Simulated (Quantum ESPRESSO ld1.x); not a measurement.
The run below uses ld1.x (Quantum ESPRESSO 7.5).

```
 &input
    zed=102.0,
    iswitch=1,
    rel=1,
    lsd=1,
    dft='PZ',
    config='[Rn] 5f13.5 7s1 7p0.5',
    verbosity='high',
    prefix='ld1',
    max_out_wfc=37,
    file_charge='ld1.rho',
 /
```

Output (excerpt):

```
     Program LD1 v.7.5 starts

     --------------------------- All-electron run ----------------------------

     scalar relativistic calculation

     atomic number is102.00
     dft =PZ   lsd =1 sic =0 latt =0  beta=0.20 tr2=1.0E-14
     Exchange-correlation= PZ
                           (   1   1   0   0   0   0   0)
     mesh =2155 r(mesh) = 100.18587 a.u. xmin = -8.00 dx = 0.00800
     1 Ry =  13.60569312 eV, c = 137.03599908

     n l     nl                  e(Ry)          e(Ha)          e(eV)
     1 0     1S 1( 1.00)  -11052.509857910   -5526.254928955-150377.0573656
     2 0     2S 1( 1.00)   -2153.957811871   -1076.978905935 -29306.0889882
     2 1     2P 1( 3.00)   -1709.586799340    -854.793399670 -23260.1133589
     3 0     3S 1( 1.00)    -561.380094597    -280.690047298  -7637.9652924
     3 1     3P 1( 3.00)    -441.053036509    -220.526518255  -6000.8322657
     4 0     4S 1( 1.00)    -151.582036840     -75.791018420  -2062.3786762
     4 1     4P 1( 3.00)    -112.527355705     -56.263677852  -1531.0126697
     3 2     3D 1( 5.00)    -354.169003692    -177.084501846  -4818.7147779
     5 0     5S 1( 1.00)     -35.710076112     -17.855038056   -485.8603370
     5 1     5P 1( 3.00)     -23.079160364     -11.539580182   -314.0079735
     4 2     4D 1( 5.00)     -79.439937964     -39.719968982  -1080.8354176
     6 0     6S 1( 1.00)      -5.536187132      -2.768093566    -75.3236632
     5 2     5D 1( 5.00)     -11.623966774      -5.811983387   -158.1521248
     4 3     4F 1( 7.00)     -46.384548960     -23.192274480   -631.0939388
     6 1     6P 1( 3.00)      -2.665960840      -1.332980420    -36.2722451
     5 3     5F 1( 7.00)      -1.260957658      -0.630478829    -17.1562029
     7 0     7S 1( 1.00)      -0.870219872      -0.435109936    -11.8399445
     7 1     7P 1( 0.50)      -0.476959299      -0.238479650     -6.4893619
     1 0     1S 2( 1.00)  -11052.508860360   -5526.254430180-150377.0437932
     2 0     2S 2( 1.00)   -2153.956908356   -1076.978454178 -29306.0766952
     2 1     2P 2( 3.00)   -1709.585919908    -854.792959954 -23260.1013937
     3 0     3S 2( 1.00)    -561.374306921    -280.687153460  -7637.8865471
     3 1     3P 2( 3.00)    -441.046924718    -220.523462359  -6000.7491106
     4 0     4S 2( 1.00)    -151.577422042     -75.788711021  -2062.3158887
     4 1     4P 2( 3.00)    -112.522965829     -56.261482914  -1530.9529424
     3 2     3D 2( 5.00)    -354.163892888    -177.081946444  -4818.6452419
     5 0     5S 2( 1.00)     -35.693321333     -17.846660667   -485.6323766
     5 1     5P 2( 3.00)     -23.058850751     -11.529425375   -313.7316471
     4 2     4D 2( 5.00)     -79.435122766     -39.717561383  -1080.7699035
     6 0     6S 2( 1.00)      -5.514491360      -2.757245680    -75.0284772
     5 2     5D 2( 5.00)     -11.601186200      -5.800593100   -157.8421793
     4 3     4F 2( 7.00)     -46.378244964     -23.189122482   -631.0081686
     6 1     6P 2( 3.00)      -2.642276749      -1.321138375    -35.9500066
     5 3     5F 2( 6.50)      -1.236593814      -0.618296907    -16.8247160
     7 0     7S 2( 0.00)      -0.795696047      -0.397848024    -10.8259962
     7 1     7P 2( 0.00)      -0.408170021      -0.204085011     -5.5534361

     final scf error:  8.2E-15 reached in  32 iterations

     Etot =  -73148.931803 Ry,  -36574.465902 Ha, -995241.918387 eV
     Total magnetization:    2.00 Bohr mag.

     Ekin =   91010.940503 Ry,   45505.470252 Ha, 1238266.927324 eV
     Encl = -189789.910140 Ry,  -94894.955070 Ha,-2582223.275204 eV
     Eh   =   26739.038452 Ry,   13369.519226 Ha,  363803.151588 eV
     Exc  =   -1109.000619 Ry,    -554.500309 Ha,  -15088.722095 eV
```

Run on one thread of a shared host, so times are rough (Intel(R) Xeon(R) Processor @ 2.60GHz): 0.98 s of CPU time, 3.4 s wall, 32 iterations on 2155 mesh points.
